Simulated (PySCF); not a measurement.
**Core-level binding energies of Cu(PH3)(CF3)**

Cu(PH3)(CF3), CH3CuF3P (singlet state).
Cartesian coordinates in Å at the PBE0-D3(BJ)/def2-SVP level; atoms count from 1:
```xyz
9
CH3CuF3P angstrom
Cu     0.0205   -0.0315   -0.1653
P      0.0104   -0.0509    2.0605
H      1.0947    0.5345    2.7620
H     -0.0397   -1.2871    2.7537
H     -1.0489    0.6061    2.7369
C      0.0223    0.0246   -2.1307
F     -1.0604   -0.5621   -2.7083
F      1.0925   -0.5917   -2.6993
F      0.0412    1.2886   -2.6350
```

Level of theory: delta-SCF UKS SCAN, pcX-2 on the ionised atom (unc-x2c-TZVPall on a metal), pcseg-1 elsewhere, spin-free X2C (PySCF). These are vertical core ionisation energies against the vacuum level, from separate self-consistent calculations with and without the core hole.

Task: List the computed XPS lines with their assignment.

Result: 
```
 atom(s)                      environment     level  binding energy (eV)  2p1/2 (eV)  count
      P2  phosphorus bonded to Cu and 3 H   P 2p3/2               138.63      139.53      1
      C6      carbon bonded to Cu and 3 F      C 1s               295.36           –      1
F7/F8/F9             fluorine bonded to C      F 1s               691.92           –      3
     Cu1         copper bonded to C and P  Cu 2p3/2               938.73      959.38      1
      P2  phosphorus bonded to Cu and 3 H      P 1s              2152.27           –      1
```

Task: Which effective nuclear charge Zeff reproduces each element's mean 1s value in the hydrogen-like formula E = 13.606 eV × Zeff²?

Result: C (Z = 6): mean 295.4 eV, Zeff = 4.66, Z − Zeff = 1.34; F (Z = 9): mean 691.9 eV, Zeff = 7.13, Z − Zeff = 1.87; P (Z = 15): mean 2152.3 eV, Zeff = 12.58, Z − Zeff = 2.42. Means run over the listed sites, weighted by atom count.

Task: Which photon energy gives electrons from Cu 2p3/2 of Cu1 a kinetic energy of 200 eV, and what is their de Broglie wavelength?

Result: hν = 938.73 + 200 = 1138.73 eV, recoil neglected; λ = 12.264 Å/√(E/eV) = 0.87 Å.

Topologically equivalent atoms share the value of their first member; where this conformer doesn't relate them by symmetry, their own values could differ. 2p3/2 and 2p1/2 are the ΔSCF energy of one spin-free 2p hole plus the eigenvalues of a spin–orbit and ligand-field matrix of the shell. 2p1/2 minus 2p3/2 (ligand field included): Cu 20.65 eV, P 0.89 eV. Satellites of the metal's 2p lines aren't described. Isolated species at its PBE0-D3(BJ)/def2-SVP geometry, gas phase. Metal 2p energies of this one-determinant scheme are less reliable than its 1s energies.

Time: 41 s of wall time; peak memory 0.69 GiB. Hardware: one thread of an Intel Xeon Platinum 8259CL at 2.50 GHz, shared host with 96 logical CPUs at a one-minute load of 36.
